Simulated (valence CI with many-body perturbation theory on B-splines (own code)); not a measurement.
## Db²⁺: calculated level list

Computed by configuration interaction combined with many-body perturbation theory (CI+MBPT): three valence electrons over a frozen Dirac-Fock core [Rn] 5f14, radial functions for each j: 7 s, 7 p, 8 d, 6 f, 4 g, 1 h, with the one-electron correlation potential Σ1, the two-electron term Σ2, the three-electron term Σ3, Breit, model QED; selected CI, second order for the rest, scaled by the run's own slope (own B-spline code, finite nucleus).

No measured spectrum was set against this ion. As an estimate, terms of the open shell hold to 2 to 4 % of their energy, and close levels can change places; different configurations can be misplaced against each other by 1,000 to 8,000 cm⁻¹.

Levels 136 to 180 of 245, with energies above the lowest level, (6d3/2^2 7s) J=3/2 [a]. "Leading %" is the weight of the configuration and term that name the level; weights of strongly mixed levels are sums over their largest components and can fall short. In the jj column 3d3/2^4 stands for four electrons in 3d with j = 3/2.

```tsv
No.	Configuration	Term	J	E (cm⁻¹)	Leading %	Second component	Leading jj
136	6d 7s 8s	4D	7/2	122182	39	17 % 6d2 7d 4G	6d5/2 7s 8s (39 %)
137	6d 7s 7d	4F	3/2	122742	30	12 % 6d 7s 7d 4D	6d3/2 7s 7d3/2 (37 %)
138	6d2 7d	4D	5/2	123068	13	11 % 6d2 7d 4G	6d3/2^2 7d5/2 (40 %)
139	6d 7s 7d	4G	7/2	123072	57	11 % 6d2 7d 4H	6d3/2 7s 7d3/2 (45 %)
140	6d 7p2	4D	1/2	123258	26	15 % 6d2 7d 4P	6d3/2 7p1/2 7p3/2 (37 %)
141	6d 7s 7d	4D	1/2	123803	39	18 % 6d2 8s 4P	6d3/2 7s 7d5/2 (28 %)
142	6d2 7d	4D	3/2	123807	22	9 % 6d2 7d 4P	6d3/2^2 7d5/2 (42 %)
143	6d 7s 7d	2D	3/2	124061	14	10 % 6d 7s 8s 2D	6d3/2 7p1/2 7p3/2 (20 %)
144	6d 7s 7d	4F	5/2	124069	30	22 % 6d 7s 7d 4D	6d3/2 7s 7d5/2 (42 %)
145	6d2 8p	4G°	5/2	124412	44	32 % 6d2 8p 2F°	6d3/2^2 8p1/2 (83 %)
146	6d 7s 7d	4F	3/2	124899	35	25 % 6d2 7d 4F	6d3/2^2 7d3/2 (35 %)
147	6d 7s 7d	4F	7/2	125010	25	17 % 6d 7s 7d 4D	6d3/2 7s 7d5/2 (64 %)
148	6d 7s 7d	4F	5/2	125059	25	20 % 6d 7s 8s 2D	6d3/2 7s 7d5/2 (26 %)
149	6d 7p2	4D	1/2	125106	22	19 % 6d2 8s 4P	6d3/2 7p1/2 7p3/2 (44 %)
150	6d2 8p	2D°	3/2	125296	33	28 % 6d2 8p 4F°	6d3/2^2 8p1/2 (79 %)
151	6d 7s 8s	2D	5/2	125363	31	22 % 6d 7s 7d 4D	6d5/2 7s 8s (36 %)
152	6d2 8s	4F	9/2	125883	40	17 % 6d2 8s 2G	6d3/2 6d5/2 8s (42 %)
153	6d 7s 7d	4S	3/2	126037	16	16 % 6d 7s 7d 4D	6d3/2 7s 7d5/2 (48 %)
154	6d2 8s	4P	1/2	126397	26	12 % 7s 7p2 2P	6d3/2 7s 7d5/2 (16 %)
155	6d2 8s	2F	7/2	126506	38	21 % 6d2 8s 2G	6d3/2 6d5/2 8s (53 %)
156	6d 7s 7d	4G	9/2	126687	34	28 % 6d2 8s 4F	6d3/2 7s 7d5/2 (39 %)
157	6d 7s 7d	2F	5/2	126847	23	11 % 6d 7s 7d 2D	6d3/2 7s 7d3/2 (25 %)
158	7s2 7d	2D	3/2	126922	21	12 % 7s 7p2 2D	7s^2 7d3/2 (21 %)
159	6d 7p2	4D	3/2	127650	11	9 % 7s2 7d 2D	6d3/2^2 7d3/2 (23 %)
160	6d2 7d	4G	7/2	128131	31	14 % 6d2 7d 4H	6d3/2 6d5/2 7d3/2 (61 %)
161	6d 7s 8p	4F°	3/2	128135	69	19 % 6d 7s 8p 2D°	6d3/2 7s 8p1/2 (90 %)
162	6d2 8s	4P	3/2	128262	40	10 % 6d 7s 7d 4S	6d3/2 6d5/2 8s (50 %)
163	6d 7s 7d	4P	1/2	128305	46	12 % 6d2 7d 2P	6d3/2 7s 7d3/2 (59 %)
164	6d 7s 8p	4D°	1/2	128427	58	28 % 6d 7s 8p 2P°	6d3/2 7s 8p1/2 (87 %)
165	6d2 8s	2P	1/2	129212	38	15 % 6d2 7d 4P	6d3/2 6d5/2 8s (42 %)
166	6d2 7d	2F	7/2	129442	23	14 % 6d 7s 7d 2G	6d3/2 6d5/2 7d3/2 (38 %)
167	6d2 7d	4H	9/2	129581	33	20 % 6d2 7d 2H	6d3/2 6d5/2 7d3/2 (79 %)
168	6d 7s 8p	4F°	5/2	129684	37	14 % 6d 7s 8p 2D°	6d3/2 7s 8p1/2 (73 %)
169	6d2 7d	2F	5/2	129704	30	12 % 6d2 7d 4P	6d3/2 6d5/2 7d5/2 (49 %)
170	6d 7s 8p	4D°	3/2	129807	35	21 % 6d 7s 8p 2P°	6d3/2 7s 8p1/2 (76 %)
171	6d2 7d	4D	3/2	130243	20	17 % 6d2 8s 4P	6d3/2 6d5/2 7d3/2 (46 %)
172	6d2 7d	4F	5/2	130698	22	18 % 6d2 7d 4D	6d3/2 6d5/2 7d3/2 (33 %)
173	7s2 7d	2D	5/2	130708	18	15 % 6d 7s 7d 4D	6d3/2^2 7d5/2 (22 %)
174	6d2 7d	4G	9/2	130860	41	22 % 6d2 7d 2H	6d3/2 6d5/2 7d5/2 (77 %)
175	6d2 7d	4H	11/2	130883	67	16 % 6d2 7d 4G	6d3/2 6d5/2 7d5/2 (95 %)
176	6d2 8s	2P	3/2	130939	19	10 % 6d2 7d 4D	6d3/2 6d5/2 8s (17 %)
177	6d 7p2	4F	7/2	131042	26	20 % 6d2 7d 4F	6d3/2 6d5/2 7d5/2 (43 %)
178	6d2 7d	4D	1/2	131419	31	29 % 6d2 7d 2P	6d3/2 6d5/2 7d5/2 (66 %)
179	6d 7s 7d	2F	7/2	131685	20	10 % 6d 7s 7d 4F	6d5/2 7s 7d3/2 (29 %)
180	6d2 6f	4I°	9/2	131759	44	30 % 6d2 6f 2H°	6d3/2^2 6f5/2 (79 %)
```

Where two levels of one J and parity lie close, their mixing, g and order are uncertain.

Time and hardware: the run behind this took 2.4 min on one thread of Intel Xeon at 2.3 GHz. The host was shared with other jobs.
